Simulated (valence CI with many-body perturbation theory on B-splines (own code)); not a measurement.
## Energy levels of At LV

Method: relativistic CI+MBPT: three valence electrons over a frozen Dirac-Fock core [Ar] 3d10, a basis of 11 s, 11 p, 10 d, 8 f, 5 g, 2 h functions for each j, with the one-electron correlation potential Σ1, the two-electron term Σ2, the three-electron term Σ3, Breit, model QED; selected CI, second order for the rest, scaled by the run's own slope (own B-spline code, finite nucleus).

No measured spectrum was set against this ion. As an estimate, large intervals hold to a few tenths of a per cent, small ones and those within an open d or f shell to about a per cent.

Levels 1 to 45 of 173, with energies above the lowest level, (4s^2 4p1/2) J=1/2. "Leading %" is the weight of the configuration and term that name the level; weights of strongly mixed levels are sums over their largest components and can fall short. In the jj column 3d3/2^4 stands for four electrons in 3d with j = 3/2. Lifetimes count E1, E2, E3, M1 and M2 decay at the calculated energies, and are blank where another channel may lead or the interval is too uncertain; long ones can be off by a factor of two.

| No. | Configuration | Term | J | E (eV) | Leading % | Lifetime | Second component | g | Leading jj |
| --- | --- | --- | --- | --- | --- | --- | --- | --- | --- |
| 1 | 4s2 4p | 2P° | 1/2 | 0.00 | 100 |  |  | 0.656 | 4s^2 4p1/2 (100 %) |
| 2 | 4s 4p2 | 4P | 1/2 | 126.61 | 52 | 19.1 ps | 31 % 4s 4p2 2S | 2.112 | 4s 4p1/2^2 (99 %) |
| 3 | 4s2 4p | 2P° | 3/2 | 206.07 | 99 | 12.0 ns |  | 1.327 | 4s^2 4p3/2 (99 %) |
| 4 | 4s 4p2 | 4P | 3/2 | 315.67 | 89 | 60.1 ps | 8 % 4s 4p2 2D | 1.640 | 4s 4p1/2 4p3/2 (100 %) |
| 5 | 4s 4p2 | 2D | 5/2 | 326.24 | 62 | 43.9 ps | 38 % 4s 4p2 4P | 1.343 | 4s 4p1/2 4p3/2 (99 %) |
| 6 | 4s 4p2 | 2D | 3/2 | 340.65 | 59 | 834 fs | 34 % 4s 4p2 2P | 0.996 | 4s 4p1/2 4p3/2 (95 %) |
| 7 | 4s 4p2 | 2P | 1/2 | 343.03 | 69 | 468 fs | 30 % 4s 4p2 4P | 1.269 | 4s 4p1/2 4p3/2 (99 %) |
| 8 | 4s2 4d | 2D | 3/2 | 407.62 | 95 | 309 fs |  | 0.806 | 4s^2 4d3/2 (95 %) |
| 9 | 4s2 4d | 2D | 5/2 | 448.54 | 97 | 1.77 ps |  | 1.203 | 4s^2 4d5/2 (97 %) |
| 10 | 4p3 | 2P° | 3/2 | 466.68 | 46 | 1.07 ps | 27 % 4p3 2D° | 1.318 | 4p1/2^2 4p3/2 (94 %) |
| 11 | 4s 4p 4d | 4F° | 3/2 | 507.39 | 78 | 8.31 ps | 17 % 4s 4p 4d 2D° | 0.505 | 4s 4p1/2 4d3/2 (99 %) |
| 12 | 4s 4p 4d | 4F° | 5/2 | 517.04 | 44 | 16.3 ps | 30 % 4s 4p 4d 2F° | 1.028 | 4s 4p1/2 4d3/2 (98 %) |
| 13 | 4s 4p2 | 4P | 5/2 | 528.77 | 60 | 1.55 ps | 38 % 4s 4p2 2D | 1.433 | 4s 4p3/2^2 (98 %) |
| 14 | 4s 4p 4d | 4D° | 1/2 | 532.88 | 57 | 312 fs | 36 % 4s 4p 4d 2P° | 0.408 | 4s 4p1/2 4d3/2 (99 %) |
| 15 | 4s 4p 4d | 4D° | 3/2 | 535.22 | 33 | 282 fs | 23 % 4s 4p 4d 2P° | 1.273 | 4s 4p1/2 4d3/2 (94 %) |
| 16 | 4s 4p2 | 2S | 1/2 | 548.81 | 68 | 668 fs | 18 % 4s 4p2 4P | 1.932 | 4s 4p3/2^2 (99 %) |
| 17 | 4s 4p2 | 2P | 3/2 | 552.81 | 61 | 321 fs | 30 % 4s 4p2 2D | 1.196 | 4s 4p3/2^2 (99 %) |
| 18 | 4s 4p 4d | 4P° | 5/2 | 560.42 | 39 | 1.69 ps | 30 % 4s 4p 4d 4D° | 1.361 | 4s 4p1/2 4d5/2 (99 %) |
| 19 | 4s 4p 4d | 4F° | 7/2 | 567.85 | 42 | 2.15 ps | 34 % 4s 4p 4d 2F° | 1.241 | 4s 4p1/2 4d5/2 (98 %) |
| 20 | 4s 4p 4d | 2F° | 5/2 | 575.15 | 52 | 1.93 ps | 20 % 4s 4p 4d 2D° | 1.036 | 4s 4p1/2 4d5/2 (97 %) |
| 21 | 4s 4p 4d | 2D° | 3/2 | 577.21 | 38 | 1.16 ps | 37 % 4s 4p 4d 2P° | 1.110 | 4s 4p1/2 4d5/2 (92 %) |
| 22 | 4p2 4d | 2D | 3/2 | 654.20 | 41 | 4.81 ps | 34 % 4p2 4d 4F | 0.778 | 4p1/2^2 4d3/2 (99 %) |
| 23 | 4s2 4f | 2F° | 5/2 | 655.85 | 96 | 2.88 ps |  | 0.853 | 4s^2 4f5/2 (96 %) |
| 24 | 4p3 | 4S° | 3/2 | 668.80 | 52 | 345 fs | 45 % 4p3 2D° | 1.433 | 4p1/2 4p3/2^2 (96 %) |
| 25 | 4s2 4f | 2F° | 7/2 | 669.36 | 96 | 3.29 ps |  | 1.140 | 4s^2 4f7/2 (96 %) |
| 26 | 4p3 | 2D° | 5/2 | 670.19 | 91 | 509 fs |  | 1.176 | 4p1/2 4p3/2^2 (91 %) |
| 27 | 4p3 | 2P° | 1/2 | 679.35 | 94 | 459 fs | 5 % 4s 4p 4d 2P° | 0.658 | 4p1/2 4p3/2^2 (94 %) |
| 28 | 4p2 4d | 2D | 5/2 | 704.96 | 33 | 1.76 ps | 20 % 4p2 4d 4D | 1.191 | 4p1/2^2 4d5/2 (96 %) |
| 29 | 4s 4p 4d | 4D° | 3/2 | 723.77 | 44 | 396 fs | 37 % 4s 4p 4d 4P° | 1.301 | 4s 4p3/2 4d3/2 (99 %) |
| 30 | 4s 4p 4d | 4P° | 1/2 | 723.90 | 85 | 437 fs | 14 % 4s 4p 4d 4D° | 2.268 | 4s 4p3/2 4d3/2 (99 %) |
| 31 | 4s 4p 4d | 4D° | 5/2 | 724.05 | 48 | 351 fs | 22 % 4s 4p 4d 4F° | 1.245 | 4s 4p3/2 4d3/2 (95 %) |
| 32 | 4s 4p 4d | 4F° | 7/2 | 728.95 | 41 | 434 fs | 34 % 4s 4p 4d 2F° | 1.243 | 4s 4p3/2 4d3/2 (91 %) |
| 33 | 4s 4p 4d | 2D° | 3/2 | 742.68 | 63 | 245 fs | 21 % 4s 4p 4d 4P° | 0.979 | 4s 4p3/2 4d3/2 (89 %) |
| 34 | 4s 4p 4d | 2P° | 1/2 | 751.23 | 71 | 205 fs | 22 % 4s 4p 4d 4D° | 0.583 | 4s 4p3/2 4d3/2 (95 %) |
| 35 | 4s 4p 4d | 2F° | 5/2 | 751.81 | 65 | 195 fs | 17 % 4s 4p 4d 2D° | 0.950 | 4s 4p3/2 4d3/2 (94 %) |
| 36 | 4s 4p 4d | 4F° | 9/2 | 753.78 | 100 | 24.7 ns |  | 1.327 | 4s 4p3/2 4d5/2 (100 %) |
| 37 | 4s 4p 4f | 4G | 5/2 | 767.46 | 64 | 2.02 ps | 14 % 4s 4p 4f 4F | 0.719 | 4s 4p1/2 4f5/2 (99 %) |
| 38 | 4s 4p 4d | 2D° | 5/2 | 767.73 | 45 | 1.17 ps | 39 % 4s 4p 4d 4P° | 1.352 | 4s 4p3/2 4d5/2 (99 %) |
| 39 | 4s 4p 4f | 4G | 7/2 | 774.78 | 42 | 2.55 ps | 24 % 4s 4p 4f 2G | 1.002 | 4s 4p1/2 4f5/2 (94 %) |
| 40 | 4s 4p 4d | 2F° | 7/2 | 774.88 | 66 | 1.05 ps | 26 % 4s 4p 4d 4D° | 1.218 | 4s 4p3/2 4d5/2 (93 %) |
| 41 | 4s 4p 4d | 2P° | 3/2 | 775.17 | 42 | 1.05 ps | 41 % 4s 4p 4d 2D° | 1.146 | 4s 4p3/2 4d5/2 (88 %) |
| 42 | 4s 4p 4f | 2D | 5/2 | 780.42 | 26 | 2.11 ps | 22 % 4s 4p 4f 2F | 1.052 | 4s 4p1/2 4f5/2 (96 %) |
| 43 | 4s 4p 4f | 4F | 3/2 | 781.28 | 51 | 1.79 ps | 36 % 4s 4p 4f 2D | 0.638 | 4s 4p1/2 4f5/2 (98 %) |
| 44 | 4s 4p 4f | 4D | 7/2 | 782.28 | 36 | 3.49 ps | 25 % 4s 4p 4f 4F | 1.213 | 4s 4p1/2 4f7/2 (97 %) |
| 45 | 4s 4p 4d | 2F° | 7/2 | 785.02 | 65 | 424 fs | 27 % 4s 4p 4d 4D° | 1.219 | 4s 4p3/2 4d5/2 (97 %) |

The ionisation energy to 4s2 1S_0 of the next ion comes out as 3389.3 eV (NIST: 3388 ± 5 eV (theoretical)). All 173 levels together are meant to be complete up to 1233.13 eV.

Cost: the calculation behind this took 76 s on one thread of Arm Neoverse V2. The host was shared, so the time is rough.
